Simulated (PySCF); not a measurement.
# Electric field gradients and quadrupole coupling constants

C11H9N.
Atom-mapped SMILES: `[cH:1]1[cH:2][cH:3][c:4](-[c:5]2[cH:6][cH:7][cH:8][cH:9][n:10]2)[cH:11][cH:12]1` (hydrogens: H13 on C1; H14 on C2; H15 on C3; H16 on C6; H17 on C7; H18 on C8; H19 on C9; H20 on C11; H21 on C12)

Structure used (GFN2-xTB), in Å, numbered top down from 1:
```
atom  x, y, z in Å
C1     3.425   -0.507   -0.117
C2     2.907    0.589    0.551
C3     1.541    0.797    0.601
C4     0.664   -0.092   -0.019
C5    -0.797    0.079    0.001
C6    -1.438    1.142    0.643
C7    -2.818    1.219    0.609
C8    -3.533    0.240   -0.062
C9    -2.812   -0.777   -0.670
N10   -1.499   -0.857   -0.641
C11    1.201   -1.193   -0.690
C12    2.565   -1.398   -0.738
H13    4.493   -0.664   -0.153
H14    3.572    1.288    1.038
H15    1.169    1.661    1.130
H16   -0.875    1.900    1.163
H17   -3.330    2.034    1.101
H18   -4.610    0.264   -0.112
H19   -3.314   -1.571   -1.209
H20    0.520   -1.879   -1.168
H21    2.962   -2.256   -1.262
```

Field gradients from the PBE0/pcSseg-1 density (PySCF, non-relativistic), principal values in atomic units, ordered |Vxx| ≤ |Vyy| ≤ |Vzz|:

```json
{"atom": "N10", "Vxx": "0.3798", "Vyy": "0.7306", "Vzz": "-1.1105"}
```

Task: Find the asymmetry η = (Vxx − Vyy)/Vzz and the couplings χ = eQV/h (234.96 MHz × Q in barn × V in au), with Q(14N) = 0.02044 b.

Result: 
```csv
atom,environment,nucleus,η,χzz (MHz),χxx (MHz),χyy (MHz)
N10,pyridine-type nitrogen,14N,0.32,-5.33,1.82,3.51
```

Task: What is Vzz at N10 in SI units (1 au = 9.71736 × 10²¹ V/m²)?

Result: -1.1105 au = -10.791 × 10²¹ V/m².

Task: And the gradient at the other heavy atoms, for which no coupling is worked out here?

Result: 
```csv
atom,environment,Vzz (au),η
C1,aromatic CH carbon,0.337,0.19
C2,aromatic CH carbon,0.319,0.19
C3,aromatic CH carbon,0.309,0.21
C4,substituted aromatic carbon,0.289,0.43
C5,substituted aromatic carbon,0.326,0.34
C6,aromatic CH carbon,0.294,0.15
C7,aromatic CH carbon,0.391,0.16
C8,aromatic CH carbon,0.304,0.20
C9,aromatic CH next to a ring nitrogen,0.350,0.36
C11,aromatic CH carbon,0.372,0.13
C12,aromatic CH carbon,0.332,0.19
```

Were the hydrogens deuterons (Q(2H) = 0.00286 b), χzz would run from 213 kHz (H19) to 222 kHz (H16, H15 and H18).

One conformer (not necessarily the lowest) at the GFN2-xTB geometry, without solvent, vibrations or thermal averaging. GFN2-xTB bond lengths can be off by several hundredths of an ångström, more for odd bonds, and the gradients follow them. With so small a basis the couplings can be 20 % off.

The PBE0/pcSseg-1 NMR shielding run behind this (21 atoms in its input) needed 46 s of wall time on one thread (processor not recorded).
